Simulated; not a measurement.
All-electron atom: Nd XXXVI in [Ne] 3s2 3p5.75 3d7 4d0.25 (fractional occupations, a model configuration). Calculated with a radial shooting solver on a logarithmic mesh with Libxc functionals: Dirac Kohn-Sham, PBEsol, spin-unpolarised, spherical densities, finite nucleus; open shells are shared between the two j in proportion to 2j + 1; Fermi nuclear charge, rms radius 4.9123 fm.

Unscreened Slater integrals over Kohn-Sham orbitals (cm^-1). Large and small components are both included. Empty in this configuration: 4s1/2.

F0(4d5/2,4d5/2): 388350
F2(4d5/2,4d5/2): 197040
F4(4d5/2,4d5/2): 134630
F0(4d5/2,4d3/2): 390020
F2(4d5/2,4d3/2): 197720
G2(4d5/2,4d3/2): 197100
G4(4d5/2,4d3/2): 134700
F0(4d5/2,3d5/2): 494840
F2(4d5/2,3d5/2): 152100
F4(4d5/2,3d5/2): 77642
G0(4d5/2,3d5/2): 48547
G2(4d5/2,3d5/2): 62447
G4(4d5/2,3d5/2): 49516
F0(4d5/2,3d3/2): 496440
F2(4d5/2,3d3/2): 151170
G2(4d5/2,3d3/2): 61855
G4(4d5/2,3d3/2): 48874
F0(4d5/2,4s1/2): 387490
G2(4d5/2,4s1/2): 189970
F0(4d3/2,4d3/2): 391730
F2(4d3/2,4d3/2): 198460
F0(4d3/2,3d5/2): 498300
F2(4d3/2,3d5/2): 153530
G2(4d3/2,3d5/2): 61803
G4(4d3/2,3d5/2): 49178
F0(4d3/2,3d3/2): 499930
F2(4d3/2,3d3/2): 152590
G0(4d3/2,3d3/2): 49428
G2(4d3/2,3d3/2): 62939
F0(4d3/2,4s1/2): 389120
G2(4d3/2,4s1/2): 189730
F0(3d5/2,3d5/2): 872280
F2(3d5/2,3d5/2): 447160
F4(3d5/2,3d5/2): 288320
F0(3d5/2,3d3/2): 878740
F2(3d5/2,3d3/2): 449260
G2(3d5/2,3d3/2): 444260
G4(3d5/2,3d3/2): 286360
F0(3d5/2,4s1/2): 486840
G2(3d5/2,4s1/2): 46229
F0(3d3/2,3d3/2): 885390
F2(3d3/2,3d3/2): 451590
F0(3d3/2,4s1/2): 488160
G2(3d3/2,4s1/2): 45910
F0(4s1/2,4s1/2): 387990

Run time: the run behind this took 0.08 s (wall time) on one thread (processor not recorded).
